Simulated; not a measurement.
The numbers below are computed, except where a source is named.
Species: Bk49+. Configuration: [Kr] 4d10 4f2.

Level of theory: scalar-relativistic Kohn-Sham, PBE, spin-unpolarised, spherical densities, point nucleus (a radial shooting solver on a logarithmic mesh with Libxc functionals).

Energy parts (eV):
total: -829222.52
kinetic: 1010298.48
electron-nucleus: -2010542.47
Hartree: 182549.42
exchange-correlation: -11527.95

Orbitals (lengths in bohr, moments of r in powers of bohr; <r^-3> diverges for s and p1/2; r(max) is where P^2 peaks):
orbital  occ.  eigenvalue (eV)       <r^4>  <r^-3>    r(max)
1s          2        -134686.0   1.460e-07       -  0.007334
2s          2        -27574.64  0.00001946       -   0.04435
2p          6        -22850.06  0.00001886   59780   0.03857
3s          2        -8764.744   0.0006667       -    0.1258
3p          6        -7464.555   0.0008221   15050    0.1299
3d         10        -6450.784   0.0006299    1586    0.1064
4s          2        -3774.565     0.01075       -    0.2719
4p          6        -3317.663     0.01415    4759    0.2899
4d         10        -2918.957     0.01519   488.6    0.2870
4f          2        -2554.207     0.01163   121.2    0.2371
5s          0        -2070.141     0.09877       -    0.5020
5p          0        -1874.349      0.1285    1946    0.5376

The highest occupied level is 4f at -2554.2 eV. Summed over all electrons, <r^2> = 2.362 bohr^2, which gives a Langevin (diamagnetic) susceptibility term of -1.87 x 10^-6 cm^3/mol.

Time and hardware: the run behind this took 0.12 s of wall time on one thread (processor not recorded).
